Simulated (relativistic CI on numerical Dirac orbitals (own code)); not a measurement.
Forbidden transitions in Cm15+

Computed by Dirac-Coulomb-Breit CI, KLI orbitals optimised for each configuration, model QED, unscaled Slater integrals (own radial code, finite nucleus).

Configuration list (outside the closed core [Xe] 4f14): 5d¹⁰5f6s², 5d¹⁰6s²6p, 5d¹⁰5f6s6p, 5d¹⁰5f³, 5d¹⁰5f²6s, 5d¹⁰6s6p², 5d¹⁰5f6s6d, 5d¹⁰5f²6p, 5d¹⁰6s²6d, 5d¹⁰6s²5g, 5d⁹5f²6s², 5d¹⁰5f6s6f, 5d¹⁰6s²7s, 5d¹⁰5f6p², 5d¹⁰6p³, 5d¹⁰6p²6d, 5d¹⁰5g6p², 5d¹⁰6s6p6d, 5d¹⁰6p6d², 5d¹⁰5f6d², 5d¹⁰6d³, 5d¹⁰5g6d². Double excitations out of closed p, d and f shells are left out; levels of such configurations are missing from the list, as are those of other unlisted configurations, and high levels can miss mixing partners. Some configurations lack a partner that the ground configuration has and come out too high, among them 5d⁹5f²6s², 5d¹⁰6s²7s.

| λ vac (nm) | Lower | Upper | Type | A (s⁻¹) | gf | Branching (%) |
| --- | --- | --- | --- | --- | --- | --- |
| 54.731 | 5d¹⁰5f6s6p ⁴G7/2 [7] | 5d¹⁰5f6s6p ⁴G11/2 [46] | E2 | 1.70e+03 | 9.19e-07 | 3.1 |
| 55.505 | 5d¹⁰6s²6p ²P°1/2 [1] | 5d¹⁰6s²6p ²P°3/2 [4] | E2 | 1.31e+04 | 2.42e-06 | 20.5 |
| 55.505 | 5d¹⁰6s²6p ²P°1/2 [1] | 5d¹⁰6s²6p ²P°3/2 [4] | M1 | 4.86e+04 | 8.98e-06 | 76.4 |
| 57.162 | 5d¹⁰5f6s6p ⁴D7/2 [9] | 5d¹⁰5f6s6p ⁴G11/2 [46] | E2 | 4.73e+03 | 2.78e-06 | 8.7 |
| 61.044 | 5d¹⁰5f6s6p ⁴G9/2 [11] | 5d¹⁰5f6s6p ⁴G11/2 [46] | E2 | 2.67e+03 | 1.79e-06 | 4.9 |
| 61.044 | 5d¹⁰5f6s6p ⁴G9/2 [11] | 5d¹⁰5f6s6p ⁴G11/2 [46] | M1 | 4.07e+04 | 2.73e-05 | 74.6 |
| 79.778 | 5d¹⁰5f²6s ⁴F9/2 [20] | 5d¹⁰5f6s6p ⁴G11/2 [46] | M1 | 1.48e+03 | 1.69e-06 | 2.7 |
| 82.148 | 5d¹⁰5f6s² ²F°7/2 [3] | 5d¹⁰6s²6p ²P°3/2 [4] | E2 | 1.53e+03 | 6.21e-07 | 2.4 |
| 112.88 | 5d¹⁰5f6s6p ⁴G7/2 [7] | 5d¹⁰5f²6s ²I11/2 [33] | E2 | 6.01e+00 | 1.38e-08 | 5.4 |
| 123.73 | 5d¹⁰5f6s6p ⁴D7/2 [9] | 5d¹⁰5f²6s ²I11/2 [33] | E2 | 4.19e+00 | 1.15e-08 | 3.7 |
| 130.14 | 5d¹⁰5f6s6p ⁴G7/2 [7] | 5d¹⁰5f²6s ²H11/2 [29] | E2 | 2.60e+00 | 7.92e-09 | 5.8 |
| 144.77 | 5d¹⁰5f6s6p ⁴D7/2 [9] | 5d¹⁰5f²6s ²H11/2 [29] | E2 | 1.20e+00 | 4.54e-09 | 2.7 |
| 147.61 | 5d¹⁰5f6s6p ⁴G9/2 [11] | 5d¹⁰5f²6s ²I13/2 [32] | E2 | 1.25e+01 | 5.73e-08 | 15.6 |
| 164.24 | 5d¹⁰5f6s6p ²G7/2 [13] | 5d¹⁰5f²6s ²I11/2 [33] | E2 | 3.22e+00 | 1.56e-08 | 2.9 |
| 166.26 | 5d¹⁰5f²6p ²I°13/2 [71] | 5d¹⁰5f³ ²L°17/2 [116] | E2 | 4.73e+00 | 3.53e-08 | 10.5 |
| 206.78 | 5d¹⁰5f²6s ⁴H9/2 [15] | 5d¹⁰5f²6s ²I11/2 [33] | M1 | 1.90e+01 | 1.46e-07 | 17.0 |
| 257.64 | 5d¹⁰5f²6s ⁴H11/2 [18] | 5d¹⁰5f²6s ²I11/2 [33] | M1 | 1.00e+01 | 1.20e-07 | 9.0 |
| 271.24 | 5d¹⁰5f²6s ⁴H11/2 [18] | 5d¹⁰5f²6s ²I13/2 [32] | M1 | 4.11e+01 | 6.34e-07 | 51.2 |
| 289.61 | 5d¹⁰5f³ ⁴I°15/2 [90] | 5d¹⁰5f³ ²L°17/2 [116] | M1 | 1.11e+01 | 2.51e-07 | 24.6 |
| 320.24 | 5d¹⁰5f²6s ⁴F9/2 [20] | 5d¹⁰5f²6s ²I11/2 [33] | M1 | 2.11e+01 | 3.89e-07 | 18.8 |
| 366.37 | 5d¹⁰5f²6s ⁴H13/2 [21] | 5d¹⁰5f²6s ²I13/2 [32] | M1 | 2.41e+01 | 6.79e-07 | 30.1 |
| 400.10 | 5d¹⁰5f²6s ²H9/2 [22] | 5d¹⁰5f²6s ²I11/2 [33] | M1 | 3.73e+01 | 1.08e-06 | 33.3 |
| 513.32 | 5d¹⁰5f²6s ⁴F9/2 [20] | 5d¹⁰5f²6s ²H11/2 [29] | M1 | 1.25e+01 | 5.93e-07 | 28.0 |
| 571.55 | 5d¹⁰5f²6s ⁴H13/2 [21] | 5d¹⁰5f²6s ²H11/2 [29] | M1 | 8.05e+00 | 4.73e-07 | 18.0 |
| 572.40 | 5d¹⁰5f³ ²L°15/2 [102] | 5d¹⁰5f³ ²L°17/2 [116] | M1 | 2.79e+01 | 2.47e-06 | 61.9 |
| 642.46 | 5d¹⁰5f6s² ²F°5/2 [2] | 5d¹⁰5f6s² ²F°7/2 [3] | M1 | 4.35e+01 | 2.15e-06 | 100.0 |
| 754.81 | 5d¹⁰5f²6s ²H9/2 [22] | 5d¹⁰5f²6s ²H11/2 [29] | M1 | 1.69e+01 | 1.74e-06 | 37.9 |
| 851.41 | 5d¹⁰5f²6s ²H11/2 [29] | 5d¹⁰5f²6s ²I11/2 [33] | M1 | 8.02e+00 | 1.05e-06 | 7.2 |
| 1044.6 | 5d¹⁰5f²6s ⁴H11/2 [18] | 5d¹⁰5f²6s ⁴H13/2 [21] | M1 | 2.55e+01 | 5.84e-06 | 97.9 |
| 1047.6 | 5d¹⁰5f²6s ⁴H9/2 [15] | 5d¹⁰5f²6s ⁴H11/2 [18] | M1 | 3.57e+01 | 7.05e-06 | 86.3 |

Terms are leading LS components. Brackets give the number of a level in order of energy, since labels repeat. The list gives strong lines, with weight on those to low levels, among the lowest 200 of 720 levels, so that lines to higher ones, which can be the strongest, are missing. Levels whose partners in the same complex of configurations lie outside the list can be far off, and so can their lines. Rates are taken at the computed energies, electric ones in the length gauge.

At this charge transitions that keep the count of f electrons are usually good to a few per cent. Levels and lines within the n = 5 or 6 shells can be off by up to 10 % or somewhat more, and those that change n by about 2 %, since core polarisation is missing. Levels that differ in their count of f electrons can be misplaced by several ten thousand cm⁻¹, since the correlation energy of f electrons is missing or only estimated; rates across such gaps can be off by orders of magnitude. The computed lowest level isn't the tabulated ground level, which NIST ASD gives as 5f 2F°5/2; for such ions that label comes from theory and may be the wrong one.

(1) From the table, what is the radiative lifetime of 5d¹⁰5f²6s ²I11/2?

Answers

(1) The listed rates from this level add up to about 1.09e+02 s⁻¹, 97 % of its decay; with all channels τ = 8.93e-03 s.

LS names give the leading component of a level, which can be under half, so a name can repeat, a term be missing and a line seem to break the LS rules.

Run time: the run behind this took 3.6 s of wall time on one thread of Arm Neoverse N1. The host was shared with other jobs.
